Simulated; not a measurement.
Compare A (`Nc1cccnc1`) with its isomer B (`CC(C)(C#N)C#N`).

Calculated with an electronic-structure code (gas phase, PBE0-D4/def2-TZVP geometries, no zero-point term in ΔE). CCSD(T)/CBS adds triple-zeta CCSD(T) − MP2 to the extrapolated MP2 energy (def2 sets, frozen cores). DFT in def2-TZVPP. B3LYP here is the variant with VWN-RPA as its local correlation; programs differ in this. One conformer a species, not always the lowest.

Problem. Which is lower in electronic energy at CCSD(T)/CBS, and by how much? (Estimate.)

Solution. The program gave: A, by 59.7 kJ/mol.

Problem. Give E(B) − E(A) in kJ/mol with CCSD(T)/def2-SVP, ωB97M-V, B3LYP-D4, BLYP-D4, CCSD/def2-TZVPP, B2PLYP, HF/def2-TZVPP. (Estimate.)

Solution. Computed: CCSD(T)/def2-SVP 32.1, ωB97M-V 74.2, B3LYP-D4 95.7, BLYP-D4 89.1, CCSD/def2-TZVPP 34.8, B2PLYP 67.8, HF/def2-TZVPP 31.1. None reverses the order clearly.

Problem. Does the order hold for the free energy at 298.15 K (harmonic terms from PBE0-D4)? (Best estimate.)

Solution. The calculation gave: Yes: G(B) − G(A) = +43.1 kJ/mol, for one conformer each.

Largest T1 diagnostic: 0.012.

The D4 term adds +5.5 kJ/mol with B3LYP and +2.4 kJ/mol with PBE0; it sums over pairs of atoms, weighted by their polarisabilities, and B3LYP, whose exchange is more repulsive, gets the larger term. Leaving LDA and LC-ωPBE aside and taking each functional with its dispersion term where it has one, the values, not all of them listed here, spread over 55.9 kJ/mol, from B2PLYP to HSE06-D4. LDA lies +68.4 kJ/mol from PBE without D4.

Wall-clock times of runs on species here (13 atoms): CCSD(T)/def2-SVP single point (2 runs), 2 to 2.1 s each; wB97M-V/def2-TZVPP single point (2 runs), 3.3 to 4.3 s each; CCSD(T)/def2-TZVPP single point (2 runs), 4.1 to 7 s each; PBE0-D4/def2-TZVP vibrational analysis (2 runs), 85 s to 1.8 min each. They ran on one NVIDIA H100 GPU, with 2 threads of AMD EPYC 7R13. The hosts and some GPUs were shared, so the times are rough. The program was a development build.
